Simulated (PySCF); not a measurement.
Computed shifts of a molecule C2H7FOSi, PBE/pcSseg-1 (PySCF), GIAO, gas phase, equivalent atoms averaged, in ppm (number of nuclei): ²⁹Si: 3.4 (1). ¹⁹F: -168.0 (1). ¹³C: 16.4 (1), 11.3 (1). ¹H: 5.36 (1), 2.07 (1), 1.51 (3), 1.23 (1), 1.07 (1). References: ²⁹Si against TMS (σ = 335.4 ppm); ¹⁷O against H2O (σ = 334.3 ppm); ¹⁹F against CFCl3 (σ = 133.6 ppm); ¹³C against TMS (σ = 182.0 ppm); ¹H against TMS (σ = 31.49 ppm), references at their B3LYP-D3(BJ)/def2-TZVP geometries, non-relativistic. The structure is a stationary point at PBE-D3(BJ)/def2-SVP. One conformer was computed; it need not be the lowest.

Question: Pick the molecule that these values belong to.
A) C[Si@H](O)CF
B) CC[SiH](O)F
C) OC[C@H](F)[SiH3]
D) COC[SiH2]F

Answer: B, CC[SiH](O)F
